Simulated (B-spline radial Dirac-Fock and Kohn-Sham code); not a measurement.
**Core-level shifts of radium with charge state**

These are calculated numbers from a B-spline atomic structure program; the model is Dirac-Fock (average of configuration) total-energy differences with a finite nucleus, the Breit interaction including its frequency dependence, and self-energy and vacuum-polarisation corrections. Each ion is free and in its tabulated ground configuration. The model has no electron correlation.

Reference: Ra⁶⁰⁺, [Ar] 3d10, with L1 22898.3 eV, L3 19106.9 eV, M1 8264.4 eV, M2 7945.4 eV, M3 7206.0 eV, Kα1 (K-L3) 88567.4 eV, Kβ1 (K-M3) 100468.2 eV, Lℓ (L3-M1) 10842.5 eV. Shifts from it, in eV (a dash: the subshell is empty, belongs to an open shell averaged over j, or its hole state is left out as unreliable):

```csv
ion,configuration,L1,L3,M1,M2,M3,Kα1,Kβ1,Lℓ
Ra⁶¹⁺,[Ar] 3d9,+200.3,+200.1,+151.3,+154.2,+146.9,+7.39,+60.66,+48.86
Ra⁶²⁺,[Ar] 3d8,?,?,?,?,?,?,?,?
Ra⁶³⁺,[Ar] 3d7,+607.2,+606.8,+457.5,+466.6,+444.5,+23.16,+185.54,+149.30
Ra⁶⁴⁺,[Ar] 3d6,+813.9,+813.4,+612.5,+624.8,+595.2,+31.54,+249.78,+200.88
```

Task: Give the missing shifts for Ra⁶²⁺.

Result: L1 +402.7, L3 +402.4, M1 +303.8, M2 +309.7, M3 +295.0, Kα1 +15.11, Kβ1 +122.51, Lℓ +98.62 (eV).

Over this range L1 (2s) moves by +813.9 eV and Kα1 by +31.5 eV: a line is a difference of two levels that shift in the same direction.
